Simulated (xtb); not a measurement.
xtb input (GFN2-xTB):

```bash
xtb mol.xyz --gfn 2 --sp --chrg 0 --uhf 0
```
mol.xyz:
```
5

Li    -1.10544332    -0.64455546    -0.93118323
C      0.27006175     0.15746604     0.22748971
H      0.85191820    -0.59472364     0.77579538
H     -0.15466566     0.82698661     0.98665647
H      0.99870689     0.75660719    -0.33384040
```

Output:

```
           -------------------------------------------------
          |                Calculation Setup                |
           -------------------------------------------------

           -------------------------------------------------
          |                 G F N 2 - x T B                 |
           -------------------------------------------------

        Reference                      10.1021/acs.jctc.8b01176
      * Hamiltonian:
        H0-scaling (s, p, d)           1.850000    2.230000    2.230000
        zeta-weighting                 0.500000
      * Dispersion:
        s8                             2.700000
        a1                             0.520000
        a2                             5.000000
        s9                             5.000000
      * Repulsion:
        kExp                           1.500000    1.000000
        rExp                           1.000000
      * Coulomb:
        alpha                          2.000000
        third order                    shell-resolved
        anisotropic                    true
        a3                             3.000000
        a5                             4.000000
        cn-shift                       1.200000
        cn-exp                         4.000000
        max-rad                        5.000000

          ...................................................
          :                      SETUP                      :
          :.................................................:
          :  # basis functions                  11          :
          :  # atomic orbitals                  11          :
          :  # shells                            7          :
          :  # electrons                         8          :
          :  max. iterations                   250          :
          :  Hamiltonian                  GFN2-xTB          :
          :  restarted?                      false          :
          :  GBSA solvation                  false          :
          :  PC potential                    false          :
          :  electronic temp.          300.0000000     K    :
          :  accuracy                    1.0000000          :
          :  -> integral cutoff          0.2500000E+02      :
          :  -> integral neglect         0.1000000E-07      :
          :  -> SCF convergence          0.1000000E-05 Eh   :
          :  -> wf. convergence          0.1000000E-03 e    :
          :  Broyden damping             0.4000000          :
          :  net charge                          0          :
          :  unpaired electrons                  0          :
          ...................................................

 iter      E             dE          RMSdq      gap      omega  full diag
   1     -3.6856243 -0.368562E+01  0.850E+00    2.08       0.0  T
   2     -3.8565751 -0.170951E+00  0.506E+00    5.32       1.0  T
   3     -3.9229317 -0.663566E-01  0.298E+00    3.47       1.0  T
   4     -3.9066937  0.162380E-01  0.388E+00    4.01       1.0  T
   5     -3.9322494 -0.255557E-01  0.580E-01    2.92       1.0  T
   6     -3.9324140 -0.164615E-03  0.424E-01    3.21       1.0  T
   7     -3.9329889 -0.574863E-03  0.191E-01    3.14       1.0  T
   8     -3.9330633 -0.744487E-04  0.107E-01    3.13       1.0  T
   9     -3.9331076 -0.443126E-04  0.503E-03    3.10       8.9  T
  10     -3.9331076  0.187492E-07  0.518E-03    3.10       8.6  T
  11     -3.9331077 -0.107363E-06  0.150E-04    3.10     298.9  T
  12     -3.9331077 -0.129319E-11  0.545E-05    3.10     820.3  T

   *** convergence criteria satisfied after 12 iterations ***

         #    Occupation            Energy/Eh            Energy/eV
      -------------------------------------------------------------
         1        2.0000           -0.4993193             -13.5872
         2        2.0000           -0.3967803             -10.7969
         3        2.0000           -0.3967803             -10.7969
         4        2.0000           -0.2967290              -8.0744 (HOMO)
         5                         -0.1828585              -4.9758 (LUMO)
         6                         -0.0665424              -1.8107
         7                         -0.0665424              -1.8107
         8                          0.0911441               2.4802
         9                          0.2611409               7.1060
       ...                                ...                  ...
        11                          0.4818496              13.1118
      -------------------------------------------------------------
                  HL-Gap            0.1138706 Eh            3.0986 eV
             Fermi-level           -0.2397938 Eh           -6.5251 eV

 SCC (total)                   0 d,  0 h,  0 min,  0.003 sec
 SCC setup                      ...        0 min,  0.000 sec (  4.130%)
 Dispersion                     ...        0 min,  0.000 sec (  2.817%)
 classical contributions        ...        0 min,  0.000 sec (  0.793%)
 integral evaluation            ...        0 min,  0.000 sec (  8.943%)
 iterations                     ...        0 min,  0.002 sec ( 59.498%)
 molecular gradient             ...        0 min,  0.001 sec ( 15.615%)
 printout                       ...        0 min,  0.000 sec (  7.618%)

         :::::::::::::::::::::::::::::::::::::::::::::::::::::
         ::                     SUMMARY                     ::
         :::::::::::::::::::::::::::::::::::::::::::::::::::::
         :: total energy              -3.879366930016 Eh    ::
         :: gradient norm              0.008705317575 Eh/a0 ::
         :: HOMO-LUMO gap              3.098576085577 eV    ::
         ::.................................................::
         :: SCC energy                -3.933107689364 Eh    ::
         :: -> isotropic ES            0.027661123960 Eh    ::
         :: -> anisotropic ES          0.006067363312 Eh    ::
         :: -> anisotropic XC         -0.000902939007 Eh    ::
         :: -> dispersion             -0.000981294741 Eh    ::
         :: repulsion energy           0.053740759348 Eh    ::
         :: add. restraining           0.000000000000 Eh    ::
         :: total charge               0.000000000000 e     ::
         :::::::::::::::::::::::::::::::::::::::::::::::::::::

           -------------------------------------------------
          |                Property Printout                |
           -------------------------------------------------

    * Orbital Energies and Occupations

         #    Occupation            Energy/Eh            Energy/eV
      -------------------------------------------------------------
         1        2.0000           -0.4993193             -13.5872
         2        2.0000           -0.3967803             -10.7969
         3        2.0000           -0.3967803             -10.7969
         4        2.0000           -0.2967290              -8.0744 (HOMO)
         5                         -0.1828585              -4.9758 (LUMO)
         6                         -0.0665424              -1.8107
         7                         -0.0665424              -1.8107
         8                          0.0911441               2.4802
         9                          0.2611409               7.1060
        10                          0.2611409               7.1060
        11                          0.4818496              13.1118
      -------------------------------------------------------------
                  HL-Gap            0.1138706 Eh            3.0986 eV
             Fermi-level           -0.2397938 Eh           -6.5251 eV

     #   Z          covCN         q      C6AA      α(0)
     1   3 Li       0.767     0.357    46.525    21.856
     2   6 C        3.534    -0.324    28.824     7.882
     3   1 H        0.925    -0.011     3.255     2.821
Note: The following floating-point exceptions are signalling: IEEE_DENORMAL
normal termination of xtb
     4   1 H        0.925    -0.011     3.255     2.821
     5   1 H        0.925    -0.011     3.255     2.821

 Mol. C6AA /au·bohr⁶  :        265.470704
 Mol. C8AA /au·bohr⁸  :       9721.506660
 Mol. α(0) /au        :         38.202464

Wiberg/Mayer (AO) data.
largest (>0.10) Wiberg bond orders for each atom

 ---------------------------------------------------------------------------
     #   Z sym  total        # sym  WBO       # sym  WBO       # sym  WBO
 ---------------------------------------------------------------------------
     1   3 Li   1.045 --     2 C    0.891
     2   6 C    3.737 --     4 H    0.948     5 H    0.948     3 H    0.948
                             1 Li   0.891
     3   1 H    1.000 --     2 C    0.948
     4   1 H    1.000 --     2 C    0.948
     5   1 H    1.000 --     2 C    0.948
 ---------------------------------------------------------------------------

Topologies differ in total number of bonds
Writing topology from bond orders to xtbtopo.mol

molecular dipole:
                 x           y           z       tot (Debye)
 q only:       -0.946      -0.551      -0.797
   full:       -1.254      -0.731      -1.057       4.564
molecular quadrupole (traceless):
                xx          xy          yy          xz          yz          zz
 q only:        0.696       1.281      -0.754       1.850       1.079       0.058
  q+dip:        1.905       3.507      -2.064       5.066       2.954       0.159
   full:        1.632       3.004      -1.768       4.340       2.531       0.136

           -------------------------------------------------
          | TOTAL ENERGY               -3.879366930016 Eh   |
          | GRADIENT NORM               0.008705317575 Eh/α |
          | HOMO-LUMO GAP               3.098576085577 eV   |
           -------------------------------------------------

------------------------------------------------------------------------
------------------------------------------------------------------------
 total:
 SCF:
```
